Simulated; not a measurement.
Computed with an electronic-structure code on PBE0-D4/def2-TZVP structures; ΔE is electronic, products minus reactants. CCSD(T)/CBS is the MP2 limit (def2-TZVPP, def2-QZVPP) plus CCSD(T) − MP2 in def2-TZVPP, frozen cores. DFT in def2-TZVPP. B3LYP here is the variant with VWN-RPA as its local correlation; programs differ in this.

`FC1([SiH3])COC1` → `C[Si]1(F)CCO1`  (isomerisation)

```csv
level,ΔE (kJ/mol),difference from CCSD(T)/CBS
PBE-D4,-447.1,30.9
r2SCAN-D4,-474.9,3.1
PBE0-D4,-460.6,17.4
B3LYP-D4,-462.2,15.8
ωB97X-V,-456.5,21.5
ωB97M-V,-470.2,7.8
B2PLYP,-475.1,2.9
PBE,-447.8,30.2
r2SCAN,-475.1,2.9
PBE0,-461.2,16.8
B3LYP,-463.3,14.7
HF/def2-TZVPP,-469.8,8.2
MP2/def2-TZVPP,-492.4,-14.4
SCS-MP2/def2-TZVPP,-477.2,0.8
CCSD/def2-TZVPP,-472.5,5.5
CCSD(T)/def2-TZVPP,-470.2,7.8
HF/def2-QZVPP,-473.0,5.0
MP2/def2-QZVPP,-498.0,-20.0
SCS-MP2/def2-QZVPP,-483.2,-5.2
HF/CBS(def2),-473.4,4.6
MP2/CBS(def2),-500.2,-22.2
CCSD/CBS(def2),-480.4,-2.4
CCSD(T)/CBS,-478.0,0
```

Largest T1 diagnostic among the species: 0.012.

From PBE to PBE0 (25 % exact exchange), in def2-TZVPP and without D4, ΔE moves by −13.4 kJ/mol.

CCSD(T)/CBS has its own doubt, a few kJ/mol and more with outer-core shells, so smaller differences from it don't rank the levels.

Wall times of runs on species here (13 atoms): PBE-D4/def2-TZVPP single point (2 runs), 2 to 2.6 s each; PBE0-D4/def2-TZVP relaxation (2 runs), 12 to 14 s each. They ran on one NVIDIA H100 GPU, with 2 threads of AMD EPYC 7R13. The hosts and some GPUs were shared, and the program was a development build.
